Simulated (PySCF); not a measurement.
## Two-component Hartree-Fock for Pa⁷⁴⁺ (protactinium, charge +74)

Start: [Ne] 3s2 3p5; 3p1/2 filled at m_j = -1/2, +1/2; 3p3/2 filled at m_j = -1/2, +1/2, +3/2. Calculated with PySCF 2.14 in an even-tempered Gaussian basis (17 s from 28 bohr⁻², ratio 2.4; 15 p from 37 bohr⁻², ratio 2.4; 4 d from 130 bohr⁻², ratio 2.6; 4 f from 190 bohr⁻², ratio 2.6): generalised Hartree-Fock with the X2C-1e Hamiltonian and a Gaussian nucleus; one run each with spin-orbit coupling (SO) switched off, then screened by Boettger's factors.

```csv
spinor shell,electrons,"ε, spin-free (eV)","ε, screened SO (eV)",weight of nominal j (screened SO),"rms radius, screened SO (bohr)"
1s1/2,2,-119846.2,-119769.4,1.000,0.0155
2s1/2,2,-27583.6,-27558.1,1.000,0.0623
2p1/2,2,-24114.8,-26830.9,1.000,0.0521
3s1/2,2,-10905.7,-10897.4,1.000,0.151
3p1/2,2,-9898.7,-10612.3,1.000,0.143
3p3/2,3,-9898.7,-9632.4,1.000,0.158
```

**Question.** Where does 2p3/2 lie, and what is the 2p spin-orbit splitting (screened SO)?

**Answer.** At -23133.9 eV, 3697.0 eV above 2p1/2.

```csv
quantity,spin-free,screened SO
E (hartree),-20379.95422,-20464.38406
M_J,3/2,3/2
⟨J²⟩,3.750,3.750
⟨L²⟩,2.000,2.121
⟨S²⟩,0.750,0.871
```

Each row is a mean over spinors that exchange with the open shell spreads, by up to 36.518 eV (3s1/2).

Breit and QED terms are absent; they matter most for the inner s and p1/2 levels.

Densities and radii are taken from the X2C orbitals without a picture-change correction, which distorts them close to the nucleus.

Without spin-orbit coupling the j labels of p, d and f shells carry no meaning; the spin-free column gives the mean over the occupied spinors of each nl shell.

Timing: two timed runs behind this took 2.6 s of wall time each, on one thread of Intel Xeon 6975P-C. The hosts were shared with other jobs. Work shared with other runs, such as the integrals, isn't counted.
